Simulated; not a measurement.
Task: Predict a relaxed structure of mer-MnCl3(THF)3 (C12H24Cl3MnO3), charge 0, quintet, at PBE-D4/def2-SVP.

Result: 
| atom | x (Å) | y (Å) | z (Å) |
| --- | --- | --- | --- |
| Mn1 | -0.3782 | -0.2028 | 0.3761 |
| Cl2 | 0.4075 | -2.3284 | 0.5531 |
| Cl3 | -1.0838 | 1.9317 | -0.0437 |
| Cl4 | -1.7250 | -0.4310 | 2.1412 |
| O5 | 0.9294 | 0.0449 | -1.2050 |
| C6 | 1.8012 | 1.2033 | -1.3594 |
| C7 | 2.7469 | 0.8244 | -2.4979 |
| C8 | 1.9027 | -0.1584 | -3.3232 |
| C9 | 1.1900 | -0.9487 | -2.2344 |
| H10 | 2.2996 | 1.3817 | -0.3867 |
| H11 | 1.1526 | 2.0728 | -1.5911 |
| H12 | 3.0810 | 1.7100 | -3.0727 |
| H13 | 3.6506 | 0.3143 | -2.1038 |
| H14 | 1.1683 | 0.3889 | -3.9508 |
| H15 | 2.5064 | -0.8075 | -3.9870 |
| H16 | 0.2148 | -1.3844 | -2.5204 |
| H17 | 1.8207 | -1.7509 | -1.7959 |
| O18 | -1.8460 | -1.0465 | -1.2546 |
| C19 | -2.6959 | -0.1600 | -2.0088 |
| C20 | -3.9654 | -0.0383 | -1.1608 |
| C21 | -4.0503 | -1.4098 | -0.4378 |
| C22 | -2.7226 | -2.1035 | -0.7986 |
| H23 | -2.9017 | -0.6266 | -3.0013 |
| H24 | -2.1456 | 0.7892 | -2.1439 |
| H25 | -3.8264 | 0.7786 | -0.4263 |
| H26 | -4.8586 | 0.1898 | -1.7747 |
| H27 | -4.1231 | -1.2678 | 0.6566 |
| H28 | -4.9183 | -2.0131 | -0.7696 |
| H29 | -2.2130 | -2.6076 | 0.0424 |
| H30 | -2.8513 | -2.8290 | -1.6342 |
| O31 | 1.3109 | 0.6288 | 1.7659 |
| C32 | 2.0280 | -0.3370 | 2.5888 |
| C33 | 2.4013 | 0.4103 | 3.8659 |
| C34 | 1.2193 | 1.3783 | 4.0096 |
| C35 | 0.9901 | 1.8045 | 2.5649 |
| H36 | 2.8916 | -0.7138 | 2.0044 |
| H37 | 1.3496 | -1.1916 | 2.7910 |
| H38 | 2.5223 | -0.2740 | 4.7289 |
| H39 | 3.3519 | 0.9712 | 3.7378 |
| H40 | 0.3228 | 0.8410 | 4.3834 |
| H41 | 1.4221 | 2.2355 | 4.6811 |
| H42 | -0.0498 | 2.1013 | 2.3327 |
| H43 | 1.6735 | 2.6299 | 2.2592 |
The metal has 6 neighbours: Cl 2.27 Å, Cl 2.29 Å, Cl 2.23 Å, O 2.07 Å, O 2.35 Å, O 2.34 Å. This is one stationary point.

Single mean-field runs in def2-SVP are fitted with def2-universal-jkfit.

Run time: the PBE-D4/def2-SVP relaxation behind this (43 atoms in its input) took 68 s of wall time on one NVIDIA H100 GPU, with 2 threads of AMD EPYC 7R13. Command: `dft run in.yaml --threads 2 --pin off --events-out ev --progress --plain --max-ram 22528MiB --backend cuda --devices 0, --max-vram 18GiB`. The host and GPU were shared with other jobs. The program was a development build.
